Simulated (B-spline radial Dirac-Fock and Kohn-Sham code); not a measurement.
# Scattering functions of Bk⁸⁴⁺

System: Bk⁸⁴⁺ in the configuration [Ne] 3s2 3p1.

The computed values come from an atomic code on a B-spline grid: configuration-average Dirac-Fock orbitals. f₀ is the Fourier transform of the spherical electron density, S the Waller-Hartree incoherent function, and s = sin θ/λ. The electron scattering factor follows from the Mott-Bethe formula f_e = 0.023934 Å⁻¹·(Z − f₀)/s².

| s (Å⁻¹) | f₀ | S | f_e (Å) |
| --- | --- | --- | --- |
| 0 | 13.000 | 0.000 | – |
| 0.05 | 12.999 | 0.002 | 804.197 |
| 0.1 | 12.994 | 0.009 | 201.060 |
| 0.15 | 12.987 | 0.019 | 89.368 |
| 0.2 | 12.976 | 0.034 | 50.276 |
| 0.25 | 12.963 | 0.054 | 32.181 |
| 0.3 | 12.947 | 0.077 | 22.353 |
| 0.35 | 12.928 | 0.104 | 16.426 |
| 0.4 | 12.906 | 0.136 | 12.579 |
| 0.45 | 12.881 | 0.171 | 9.942 |
| 0.5 | 12.854 | 0.211 | 8.056 |
| 0.6 | 12.790 | 0.301 | 5.599 |
| 0.7 | 12.716 | 0.404 | 4.117 |
| 0.8 | 12.632 | 0.521 | 3.155 |
| 0.9 | 12.538 | 0.650 | 2.496 |
| 1 | 12.434 | 0.789 | 2.024 |
| 1.1 | 12.322 | 0.938 | 1.675 |
| 1.2 | 12.202 | 1.095 | 1.409 |
| 1.4 | 11.939 | 1.428 | 1.039 |
| 1.6 | 11.651 | 1.778 | 0.798 |
| 1.8 | 11.342 | 2.136 | 0.633 |
| 2 | 11.019 | 2.494 | 0.514 |
| 2.5 | 10.178 | 3.348 | 0.332 |
| 3 | 9.341 | 4.107 | 0.233 |
| 3.5 | 8.556 | 4.767 | 0.173 |
| 4 | 7.846 | 5.349 | 0.133 |
| 5 | 6.665 | 6.366 | 0.086 |
| 6 | 5.729 | 7.265 | 0.061 |

f₀ starts at the number of electrons, 13, and has fallen to half at s ≈ 5.18 Å⁻¹. The sum of ⟨r²⟩ over the electrons is 0.08041 bohr². For an ion f_e diverges as s goes to zero, because of the net charge.
